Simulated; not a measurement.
**Relaxing a trial structure of C3H10GeSSi**

The starting geometry of this gas-phase singlet was optimised with GFN2-xTB; its bonds are those of `C=C(C)[S][GeH2][SiH3]`.

```yaml
atoms:
  - { symbol: C, position_ang: [-1.0300, -0.9289, 0.9812] }
  - { symbol: C, position_ang: [-0.6880, -2.1638, 0.6491] }
  - { symbol: C, position_ang: [-0.8471, -3.3451, 1.5493] }
  - { symbol: Ge, position_ang: [1.0931, -0.7493, -1.5159] }
  - { symbol: S, position_ang: [-0.0165, -2.5961, -0.9413] }
  - { symbol: Si, position_ang: [2.5278, 0.0732, 0.1666] }
  - { symbol: H, position_ang: [-0.9463, -0.0973, 0.2986] }
  - { symbol: H, position_ang: [-1.4408, -0.7138, 1.9537] }
  - { symbol: H, position_ang: [-1.2718, -3.0485, 2.5052] }
  - { symbol: H, position_ang: [-1.4993, -4.0803, 1.0797] }
  - { symbol: H, position_ang: [0.1179, -3.8217, 1.7160] }
  - { symbol: H, position_ang: [0.0776, 0.2400, -2.0900] }
  - { symbol: H, position_ang: [1.7704, -1.2405, -2.7833] }
  - { symbol: H, position_ang: [3.5379, -0.9380, 0.4744] }
  - { symbol: H, position_ang: [3.1772, 1.2788, -0.3417] }
  - { symbol: H, position_ang: [1.7833, 0.3981, 1.3819] }
```

Q: Predict what it relaxes into with r2SCAN-D4/def2-SVP.

A: It keeps its bonds, and is `C=C(C)[S][GeH2][SiH3]`.

The energy falls by 0.15 eV over 40 steps:

| step | E − E(last) (eV) |
| --- | --- |
| 1 | 0.150 |
| 5 | 0.019 |
| 10 | 0.014 |
| 14 | 0.013 |
| 18 | 0.011 |
| 23 | 0.007 |
| 27 | 0.003 |
| 31 | 0.000 |
| 36 | 0.000 |
| 40 | 0.000 |

Final geometry (Å):

```xyz
16

C    -0.8842   -0.9498    1.0704
C    -0.5983   -2.1957    0.6494
C    -0.7979   -3.4179    1.4994
Ge    0.9913   -0.6792   -1.6149
S     0.0469   -2.6068   -0.9608
Si    2.3885    0.1168    0.1521
H    -0.7897   -0.0665    0.4331
H    -1.2574   -0.7909    2.0865
H    -1.2592   -3.1529    2.4617
H    -1.4494   -4.1464    0.9883
H     0.1622   -3.9256    1.6882
H    -0.0842    0.3404   -2.0398
H     1.7774   -1.1026   -2.8662
H     2.7188   -1.0226    1.0559
H     3.6511    0.6549   -0.4427
H     1.7292    1.2116    0.9230
```

The end wasn't checked by frequencies. Run with an electronic-structure code, 2.3 min on 4 threads of Arm Neoverse V2 (shared host).
